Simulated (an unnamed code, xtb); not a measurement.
One start relaxed at several levels (xtb for GFN2-xTB, else the unnamed code in def2-TZVP; the unnamed code runs restricted): [VOF2]+, start shape: trigonal planar.

```xyz
4

V     -0.0017     0.0244    -0.0224
O     -0.1084     1.5110    -1.3869
F     -1.7155    -0.4464     1.1930
F      1.8257    -1.0889     0.2163
```
Charge +1, spin multiplicity 1.

The start is flat, with C2v symmetry, which a relaxation tends to keep; saddle points are then followed down their imaginary modes, and whether a run stops on one can hang on numerical noise. Bonds are judged by distance (1.2 times the sum of covalent radii, 1.32 for bridging hydrogen, 1.5 where pieces are held stiffly; atoms across a flat four-ring of two O, N, S or halogen bridges, and doubly bridged s-block atoms, are not joined).

| level | first stationary point | lowering from it (kcal/mol) | final structure | point group | F–V bonds (Å) | O–V bonds (Å) | lowest mode (cm⁻¹) | rough cost (core-s, shared machine) |
|---|---|---|---|---|---|---|---|---|
| GFN2-xTB | minimum | 0.0 | same bonds, pyramidal, angles summing to 318° | Cs | 1.603 | 1.517 | 220 | - |
| PBE0-D3(BJ) | first-order saddle, 167i cm⁻¹ | 3.7 | [?] | Cs | [?] | [?] | [?] | 100 |

Task: Estimate the withheld PBE0-D3(BJ) entries.

Result: 
- PBE0-D3(BJ), final structure: same bonds, pyramidal, angles summing to 333°
- PBE0-D3(BJ), F–V bonds (Å): 1.667
- PBE0-D3(BJ), O–V bonds (Å): 1.513
- PBE0-D3(BJ), lowest mode (cm⁻¹): 180

GFN2-xTB: The run left the plane of its flat start without a push: numerical noise or an electronic solution of lower symmetry broke it.
